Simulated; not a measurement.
Consider the silylene loss: `FCO[SiH3]` → `OCF` + `[SiH2]`.

Computed with an electronic-structure code on PBE0-D4/def2-TZVP structures; ΔE is electronic, products minus reactants. CCSD(T)/CBS is the MP2 limit (def2-TZVPP, def2-QZVPP) plus CCSD(T) − MP2 in def2-TZVPP, frozen cores. This one scheme is used for every species. DFT in def2-TZVPP. HSE06 is defined as in plane-wave codes. Each species was taken in one conformer, which may not be the lowest.

`FCO[SiH3]`:

Z-matrix (Å, degrees):
```
C
O 1 1.369
F 1 1.378 2 110.6
H 1 1.098 2 111.9 3 118.7
H 1 1.092 2 108.7 3 -117.9
Si 2 1.660 1 124.0 3 -63.6
H 6 1.480 2 105.6 1 -159.4
H 6 1.482 2 111.6 1 80.8
H 6 1.488 2 109.0 1 -40.2
```

`OCF`:

Cartesian coordinates in Å:
```
O -0.874 -0.113 -0.627
C 0.184 0.240 0.167
F 1.373 -0.236 -0.348
H -1.027 -1.060 -0.550
H 0.107 -0.162 1.184
H 0.236 1.330 0.174
```

`[SiH2]`:

Cartesian coordinates in Å:
```
Si -0.650 -0.266 0.117
H 0.103 0.205 -1.123
H 0.546 0.060 1.006
```

```tsv
level	ΔE (kcal/mol)
PBE-D4	73.5
HSE06-D4	76.1
r2SCAN	79.6
HSE06	74.8
CCSD(T)/def2-SVP	70.6
HF/def2-TZVPP	74.8
SCS-MP2/def2-TZVPP	77.3
CCSD(T)/def2-TZVPP	74.1
```

(1) What does CCSD(T)/CBS give? (An estimate is asked.)

Largest T1 diagnostic among the species: 0.014.

Answers

(1) The program gave: +75.7 kcal/mol. The listed levels differ from it by -2.2, 0.4, 3.9, -0.9, -5.1, -0.9, 1.6, -1.6 kcal/mol.

Leaving LDA and LC-ωPBE aside and taking each functional with its dispersion term where it has one, the values, not all of them listed here, spread over 8.5 kcal/mol, from BLYP-D4 to r2SCAN0-D4. LDA lies +8.2 kcal/mol from PBE without D4. From PBE to PBE0 (25 % exact exchange), in def2-TZVPP and without D4, ΔE moves by +2.9 kcal/mol. At CCSD(T), def2-SVP lies −5.1 kcal/mol from the extrapolated value and def2-TZVPP −1.6 kcal/mol.

CCSD(T)/CBS has its own doubt, a few kJ/mol and more with outer-core shells, so smaller differences from it don't rank the levels.

Wall times of runs on species here (3 to 9 atoms): CCSD(T)/def2-SVP single point (3 runs), 0.15 to 3.5 s each; PBE-D4/def2-TZVPP single point (3 runs), 0.3 to 2.9 s each; HSE06-D4/def2-TZVPP single point, 1 s; LC-wPBE/def2-TZVPP single point, 2.8 s; CCSD(T)/def2-TZVPP single point (3 runs), 0.35 to 94 s each; PBE0-D4/def2-TZVP vibrational analysis (3 runs), 0.9 s to 2 min each. They ran on 2 threads of Arm Neoverse V1 (where recorded). Some hosts were shared with other jobs. The program was a development build.
